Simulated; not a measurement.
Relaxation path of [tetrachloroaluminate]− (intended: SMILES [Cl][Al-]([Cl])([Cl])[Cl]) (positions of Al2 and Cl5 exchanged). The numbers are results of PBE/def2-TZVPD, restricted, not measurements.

SMILES: [Cl][Al-]([Cl])([Cl])[Cl]
```xyz
5

Cl    -1.6442    -0.4299    -1.2663
Al    -0.1072    -1.2031     1.7347
Cl    -0.0545     2.0347     0.5588
Cl     1.8091    -0.3982    -1.0224
Cl    -0.0032    -0.0035    -0.0047
```
Charge -1, spin multiplicity 1.

Energy above the end point at the optimiser's evaluations (trial steps that it rejected included):

(evaluation, kcal/mol): (1, 248.49); (3, 164.92); (4, 149.49); (6, 127.89); (7, 117.26); (9, 93.87); (10, 81.93); (12, 59.54); (13, 43.42); (15, 14.38); (16, 5.59); (18, 0.86); (19, 0.72); (21, 0.25); (22, 0.11); (24, 0.05); (25, 0.03); (27, 0.00); (28, 0.00); (30, 0.00)

Distances along the way (Å):

```csv
evaluation,Cl1–Cl5,Cl1–Al2
1,2.11,3.46
6,2.41,3.75
12,2.39,4.03
18,3.23,4.91
24,3.11,5.17
30,3.11,5.19
```

Outcome: it ends as a complex of AlCl3 + Cl (closest contact Cl1···Cl5 3.1 Å, total charge -1); very flat minimum (lowest mode 19 cm⁻¹; its symmetry is not resolved) (C2v). Which piece holds the charge is not read from the run. Distances between the pieces and their soft modes are only loosely converged. Another start of this set ends 65.9 kcal/mol lower at this level (the intended structure, SMILES [Cl][Al-]([Cl])([Cl])[Cl]; Td).
